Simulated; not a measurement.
The multiplicity was assumed; other spin states weren't computed. def2 core potentials replace the inner electrons of Y.

B3LYP has the VWN-RPA correlation part, as in Gaussian. 

Z-matrix (Å, degrees):
```
Y
C 1 2.5302
H 2 1.0945 1 132.75
C 2 1.4206 3 112.43 1 -88.18
H 4 1.0945 2 112.43 3 0.02
C 4 1.4205 5 112.43 2 -176.32
H 6 1.0945 4 112.43 5 -0.02
C 2 1.4206 3 112.43 4 176.35
H 8 1.0945 2 112.43 3 -0.02
C 8 1.4205 9 112.43 2 176.31
H 10 1.0945 8 112.43 9 0.01
C 10 1.4206 11 112.43 8 176.33
H 12 1.0945 10 112.43 11 0.01
C 12 1.4205 13 112.43 10 176.35
H 14 1.0945 12 112.43 13 -0.01
C 14 1.4205 15 112.43 12 176.32
H 16 1.0945 14 112.43 15 0.02
C 1 2.6297 2 151.06 3 34.35
H 18 1.0921 1 118.36 2 116.15
C 18 1.4221 19 125.99 1 90.73
H 20 1.0921 18 126.00 19 -0.01
C 20 1.4222 21 125.99 18 -178.59
H 22 1.0921 20 125.99 21 0.00
C 22 1.4222 23 125.99 20 -178.57
H 24 1.0921 22 125.99 23 0.01
C 24 1.4222 25 125.99 22 -178.54
H 26 1.0921 24 125.99 25 0.00
```
Charge 0, multiplicity 1.

Problem. What HOMO–LUMO gap, vertical ionisation energy (Delta-SCF) and LUMO does B3LYP-D3(BJ)/def2-TZVP // r2SCAN-D4/def2-SVP give?

Solution. 
```
Property                                   Value
--------------------------------------  --------
HOMO–LUMO gap                            4.87 eV
vertical ionisation energy (Delta-SCF)   7.20 eV
LUMO                                    -0.67 eV
```
